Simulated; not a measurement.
Reactions of `C[O][GaH][O]C`.

Calculated with an electronic-structure code (gas phase, PBE0-D4/def2-TZVP geometries, no zero-point term in ΔE). CCSD(T)/CBS is the MP2 limit (def2-TZVPP, def2-QZVPP) plus CCSD(T) − MP2 in def2-TZVPP, frozen cores. This one scheme is used for every species, atoms too. Open shells (•) are unrestricted, without spin–orbit coupling. Spin–orbit coupling would lower the free atoms: a little for C, O; clearly for Ga. Elements past krypton have def2 core potentials. For Ga, Se, Sn outer-core shells are correlated without core-valence functions, so the limit isn't a true one: a few kJ/mol of doubt a bond, and 10 to 20 or more in all where bonds break to atoms. Scalar relativity is left out up to krypton. Each species was taken in one conformer, which may not be the lowest.

```json
{"reaction": "`C[O][GaH][O]C` → 2 C• + Ga• + 7 H• + 2 O•", "MP2/CBS(def2) (kJ/mol)": "4386", "HF/CBS(def2) (kJ/mol)": "3080", "CCSD/CBS(def2) (kJ/mol)": "4248", "CCSD(T)/CBS(def2) (kJ/mol)": "4311"}
{"reaction": "`C[O][GaH][O]C` + `[CH3][SnH]([OH])[OH]` → `C[O][SnH]([CH3])[OH]` + `C[O][GaH][OH]`", "MP2/CBS(def2) (kJ/mol)": "1", "HF/CBS(def2) (kJ/mol)": "3", "CCSD/CBS(def2) (kJ/mol)": "1", "CCSD(T)/CBS(def2) (kJ/mol)": "1"}
{"reaction": "`C[O][GaH][O]C` + CH₄ → `C[O][GaH][CH3]` + CH₃OH", "MP2/CBS(def2) (kJ/mol)": "73", "HF/CBS(def2) (kJ/mol)": "83", "CCSD/CBS(def2) (kJ/mol)": "70", "CCSD(T)/CBS(def2) (kJ/mol)": "71"}
{"reaction": "`C[O][GaH][O]C` + trimethylsilane → `C[O][GaH][CH3]` + `CO[SiH](C)C`", "MP2/CBS(def2) (kJ/mol)": "-36", "HF/CBS(def2) (kJ/mol)": "-36", "CCSD/CBS(def2) (kJ/mol)": "-37", "CCSD(T)/CBS(def2) (kJ/mol)": "-35"}
{"reaction": "`C[O][GaH][O]C` → `CO[CH2][GaH][OH]`", "MP2/CBS(def2) (kJ/mol)": "62", "HF/CBS(def2) (kJ/mol)": "84", "CCSD/CBS(def2) (kJ/mol)": "63", "CCSD(T)/CBS(def2) (kJ/mol)": "62"}
{"reaction": "`C[O][GaH][O]C` → `C[O][GaH]`• + `C[O]`•", "MP2/CBS(def2) (kJ/mol)": "461", "HF/CBS(def2) (kJ/mol)": "271", "CCSD/CBS(def2) (kJ/mol)": "413", "CCSD(T)/CBS(def2) (kJ/mol)": "423"}
{"reaction": "`C[O][GaH][O]C` + H₂O → `C[O][GaH][OH]` + CH₃OH", "MP2/CBS(def2) (kJ/mol)": "-1", "HF/CBS(def2) (kJ/mol)": "-8", "CCSD/CBS(def2) (kJ/mol)": "-3", "CCSD(T)/CBS(def2) (kJ/mol)": "-2"}
{"reaction": "`C[O][GaH][O]C` + H₂Se → `C[O][GaH][SeH]` + CH₃OH", "MP2/CBS(def2) (kJ/mol)": "-51", "HF/CBS(def2) (kJ/mol)": "-47", "CCSD/CBS(def2) (kJ/mol)": "-49", "CCSD(T)/CBS(def2) (kJ/mol)": "-49"}
{"reaction": "`C[O][GaH][O]C` + H₂S → `C[O][GaH][SH]` + CH₃OH", "MP2/CBS(def2) (kJ/mol)": "-37", "HF/CBS(def2) (kJ/mol)": "-32", "CCSD/CBS(def2) (kJ/mol)": "-36", "CCSD(T)/CBS(def2) (kJ/mol)": "-36"}
{"reaction": "`C[O][GaH][O]C` + `FC1BO1` → `CC1(F)BO1` + `C[O][GaH][OH]`", "MP2/CBS(def2) (kJ/mol)": "-95", "HF/CBS(def2) (kJ/mol)": "-76", "CCSD/CBS(def2) (kJ/mol)": "-88", "CCSD(T)/CBS(def2) (kJ/mol)": "-89"}
```

Largest T1 diagnostic: 0.019, for `C[O]`•.

Wall-clock times of runs on species here (3 to 15 atoms): PBE0-D4/def2-TZVPP single point (19 runs), 0.2 to 47 s each on 2 to 4 threads, plus one NVIDIA H100 GPU for one of the runs; MP2/def2-QZVPP single point (13 runs), 8 to 40 s each on 2 to 4 threads, plus one NVIDIA H100 GPU for one of the runs; PBE0-D4/def2-TZVP relaxation (19 runs), 0.6 s to 2.2 min each on 2 to 4 threads, plus one NVIDIA H100 GPU for 2 of the runs; CCSD(T)/def2-TZVPP single point (19 runs), 0.3 s to 10 min each on 2 to 4 threads, plus one NVIDIA H100 GPU for 2 of the runs. They ran on various AMD EPYC and Arm Neoverse processors (where recorded). Some hosts and some GPUs were shared, so the times are rough. The program was a development build.
